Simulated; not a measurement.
The numbers below are computed, except where a source is named.
Species: Ac76+. Configuration: [Ne] 3s2 3p1. Code: a radial shooting solver on a logarithmic mesh with Libxc functionals. Model: scalar-relativistic Kohn-Sham, PBEsol, spin-polarised, spherical densities, finite nucleus; open shells are filled with parallel spins first (spin-orbit coupling, left out, can overturn this in heavy ions); Fermi nuclear charge, rms radius 5.6697 fm.

Normalised radial functions P(r) = r R(r), r in bohr:

r            2s up  2s down  2p down
0.0007009   0.8471   0.8472   0.0200
0.0007777   0.9100   0.9100   0.0236
0.000863    0.9766   0.9766   0.0279
0.0009653   1.0524   1.0524   0.0335
0.001071    1.1266   1.1266   0.0396
0.001188    1.2045   1.2045   0.0468
0.001329    1.2922   1.2922   0.0560
0.001475    1.3769   1.3769   0.0662
0.001637    1.4645   1.4645   0.0783
0.001831    1.5614   1.5614   0.0937
0.002031    1.6531   1.6531   0.1106
0.002272    1.7526   1.7526   0.1323
0.002521    1.8446   1.8446   0.1561
0.002797    1.9348   1.9349   0.1841
0.003129    2.0281   2.0282   0.2198
0.003472    2.1091   2.1091   0.2588
0.003852    2.1821   2.1821   0.3044
0.004309    2.2488   2.2488   0.3621
0.004781    2.2963   2.2963   0.4247
0.005305    2.3261   2.3261   0.4975
0.005934    2.3340   2.3341   0.5885
0.006584    2.3142   2.3143   0.6864
0.007306    2.2635   2.2635   0.7986
0.008171    2.1687   2.1687   0.9369
0.009067    2.0382   2.0382   1.0830
0.01006     1.8621   1.8620   1.2473
0.01125     1.6166   1.6166   1.4454
0.01249     1.3336   1.3336   1.6493
0.01385     0.9956   0.9956   1.8718
0.0155      0.5706   0.5705   2.1307
0.0172      0.1219   0.1218   2.3862
0.01923    -0.4125  -0.4126   2.6728
0.02134    -0.9464  -0.9464   2.9436
0.02368    -1.5027  -1.5027   3.2111
0.02649    -2.1071  -2.1071   3.4849
0.02939    -2.6507  -2.6508   3.7140
0.03261    -3.1531  -3.1532   3.9062
0.03648    -3.6187  -3.6188   4.0572
0.04047    -3.9544  -3.9546   4.1319
0.04491    -4.1745  -4.1748   4.1322
0.05023    -4.2637  -4.2641   4.0403
0.05574    -4.2007  -4.2011   3.8655
0.06185    -3.9998  -4.0003   3.6072
0.06917    -3.6458  -3.6461   3.2460
0.07676    -3.2159  -3.2161   2.8504
0.08517    -2.7235  -2.7234   2.4187
0.09526    -2.1676  -2.1671   1.9422
0.1057     -1.6681  -1.6674   1.5162
0.1173     -1.2180  -1.2170   1.1293
0.1312     -0.8136  -0.8127   0.7756
0.1456     -0.5235  -0.5227   0.5151
0.1628     -0.3008  -0.3002   0.3083
0.1807     -0.1658  -0.1654   0.1776
0.2005     -0.0837  -0.0835   0.0944
0.2242     -0.0360  -0.0360   0.0432
0.2488     -0.0147  -0.0147   0.0189
0.2761     -0.0054  -0.0053   0.0074
0.3088     -0.0016  -0.0016   0.0023
0.3426     -0.0004  -0.0004   0.0007
0.3802     -0.0001  -0.0001   0.0002
0.4252     0.0000  0.0000   0.0000
0.4718     0.0000  0.0000   0.0000

2s up: eigenvalue -26649 eV, 1 radial node at r = 0.0177 bohr, <r> = 0.0596 bohr, 90 % of the charge inside 0.0927 bohr. 2s down: eigenvalue -26645 eV, 1 radial node at r = 0.0177 bohr, <r> = 0.0595 bohr, 90 % of the charge inside 0.0927 bohr. 2p down: eigenvalue -23530 eV, 0 radial nodes, <r> = 0.0548 bohr, 90 % of the charge inside 0.0893 bohr.

Run time: the run behind this took 0.09 s of wall time on one thread (processor not recorded).
